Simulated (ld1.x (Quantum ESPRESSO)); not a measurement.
# Pseudopotential generation for iodine: RRKJ, Wu–Cohen, fully relativistic.

ld1.x (Quantum ESPRESSO) 7.5 was run on this input:

```
&input
   title='I', zed=53., rel=2, dft='WC', iswitch=3,
   config='[Kr] 4d10 5s1.75 5p5.25', rel_dist='average',
   nld=5, rlderiv=2.20, eminld=-6.0, emaxld=5.0, deld=0.02
 /
 &inputp
   pseudotype=2, tm=.false., rho0=0.01, lloc=2,
   nlcc=.false.,
   file_pseudopw='I.UPF', file_wfcaegen='ae.wfc', file_wfcncgen='nc.wfc', file_beta='beta', file_chi='chi'
 /
3
5S  1  0   1.75   0.00  1.50  1.50  0.0
5P  2  1   5.25   0.00  2.00  2.00  0.0
4D  3  2  10.00   0.00  1.50  1.50  0.0
 &test
   configts(1)='4d10 5s1.75 5p5.25'
 /
```

Command:

```bash
ld1.x < I.in > I.out
```

Resulting log (shortened: banner, matrices, multipoles, cross overlaps and the repeated all-electron block are left out):

```
[... start of the log left out ...]
     s(4D/4D) =  1.000000  <r> =   0.9149  <r2> =    0.9808  r(max) =   0.7728
     s(4D/4D) =  1.000000  <r> =   0.9264  <r2> =    1.0058  r(max) =   0.7825
     s(5S/5S) =  1.000000  <r> =   1.9598  <r2> =    4.3557  r(max) =   1.6984
     s(5P/5P) =  1.000000  <r> =   2.3750  <r2> =    6.5114  r(max) =   1.9733
     s(5P/5P) =  1.000000  <r> =   2.4972  <r2> =    7.2116  r(max) =   2.0487

     ------------------------ End of All-electron run ------------------------

     --------------------- Generating NC pseudopotential ---------------------

      Generating local pot.: lloc=2, j= 1.50, matching radius rcloc =   1.5000

      Generating local pot.: lloc=2, j= 2.50, matching radius rcloc =   1.5000

     Fully relativistic calculation: |psi|^2

     Wfc 5S LC norm =  0.99988357 SC norm =  0.00011289 missing  0.00000354

     Wfc 5P LC norm =  0.99992139 SC norm =  0.00007821 missing  0.00000040

     Wfc 5P LC norm =  0.99992893 SC norm =  0.00006405 missing  0.00000703

      Wfc   5S  rcut= 1.499  Estimated cut-off energy=       18.45 Ry
      Using 4 Bessel functions for this wfc, rho(0) = 0.010
      This function has    0 nodes for 0 < r <    1.499

      Wfc   5P  rcut= 2.023  Estimated cut-off energy=       42.54 Ry
     l=   1 Node at 0.40341401
      This function has    1 nodes for 0 < r <    2.023

 %%%%%%%%%%%%%%%%%%%%%%%%%%%%%%%%%%%%%%%%%%%%%%%%%%%%%%%%%%%%%%%%%%%%%%%%%%%%%%
     Error in routine compute_phi (1):
     phi has nodes before r_c
 %%%%%%%%%%%%%%%%%%%%%%%%%%%%%%%%%%%%%%%%%%%%%%%%%%%%%%%%%%%%%%%%%%%%%%%%%%%%%%

     stopping ...
```

The run stopped because the RRKJ expansion in Bessel functions gave a pseudo-wave with a node inside its radius.

The run took about 0.11 s on one core of a shared server CPU.
